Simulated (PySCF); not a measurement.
## Substituent chemical shifts

Parent skeleton `[CH3:1][SiH2:2][CH2:3][O:4][CH:5]1[CH2:6][CH2:7]1`; one hydrogen on atom 3 is replaced by X. Hydrogens on one atom are averaged.

- GFN2-xTB geometry
- shieldings: GIAO PBE0/pcSseg-1
- program: PySCF
- no solvent model, non-relativistic, one computed conformer, equivalent nuclei averaged

Scale: 13C and 29Si and 1H vs TMS; 17O vs H2O (reference shieldings calculated alike).

Parent (X = H): C1 -8.6, Si2 -45.2, C3 62.8, O4 39.7, C5 59.9, C6 7.4, C7 7.4, H(C1) 0.13, H(Si2) 4.14 ppm. Effects are Δδ = δ(X) − δ(H), positive for deshielding.

Q: Give Δδ (ppm) for X = COCH3, CH2CN, CH2F, CONH2, OCH3.

A: 
| X | SMILES | C1 | Si2 | C3 | O4 | C5 | C6 | C7 | H(C1) | H(Si2) |
| --- | --- | --- | --- | --- | --- | --- | --- | --- | --- | --- |
| COCH3 | C[SiH2][C@H](OC1CC1)C(C)=O | -0.6 | +12.1 | +22.7 | +21.7 | -1.9 | -0.3 | +1.2 | -0.05 | -0.14 |
| CH2CN | C[SiH2][C@@H](CC#N)OC1CC1 | -3.0 | +7.9 | +10.7 | +30.8 | +0.6 | +0.5 | +6.2 | -0.01 | +0.00 |
| CH2F | C[SiH2][C@H](CF)OC1CC1 | -0.1 | -2.3 | +14.4 | +30.6 | -1.3 | +0.2 | +2.0 | +0.00 | -0.24 |
| CONH2 | C[SiH2][C@H](OC1CC1)C(N)=O | -0.1 | +12.2 | +14.5 | +24.4 | -2.6 | +1.5 | +0.1 | +0.13 | -0.12 |
| OCH3 | CO[C@H](OC1CC1)[SiH2]C | -2.8 | +3.2 | +46.4 | +68.9 | +2.1 | +2.9 | +1.7 | +0.06 | -0.13 |

Q: Which position responds most, and to which substituents?

A: O4: from +21.7 ppm with COCH3 to +68.9 ppm with OCH3.

Unscaled 17O shifts of doubly bonded oxygen tend to come out too high, by tens of ppm or more. Experimental scales use liquid or dissolved standards, which lie at an offset from isolated H2O (liquid H2O: subtract about 36 ppm).

Cost: 6 timed runs behind this (PBE0/pcSseg-1 NMR shielding; inputs of 19 to 24 atoms) needed 49 s to 1.8 min of wall time each (median 98 s), on one thread of Arm Neoverse N1. The hosts were shared with other jobs.
